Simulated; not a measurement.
Results at the PBE0-D4/def2-TZVP geometry: size of the dipole moment (PBE/def2-TZVPP) 0.23 D; size of the dipole moment (B3LYP/def2-TZVPP) 0.21 D; HOMO energy (PBE/def2-TZVPP) -6.39 eV.

Each molecule was computed in one conformer, which needn't be the lowest.

Problem. Which molecule gave them?
A. `[CH3][Ge]([F])([F])[C]#N`
B. `[SiH3][GeH2][Cl]`
C. `CC[O][Ge]([O]C)([O]C)[O]CC`
D. `C[NH][GeH2][F]`

Solution. C. The others give `C[NH][GeH2][F]`: 2.04, 2.09, -5.79; `[SiH3][GeH2][Cl]`: 2.02, 2.15, -6.94; `[CH3][Ge]([F])([F])[C]#N`: 4.13, 4.25, -8.72.

B3LYP here is the variant with VWN-RPA as its local correlation; programs differ in this.

Wall times of runs on species here: PBE0-D4/def2-TZVP vibrational analysis (3 runs), 1.9 to 3.4 min each. They ran on 2 to 4 threads of Arm Neoverse V1 (where recorded). Some shared hosts; development build.
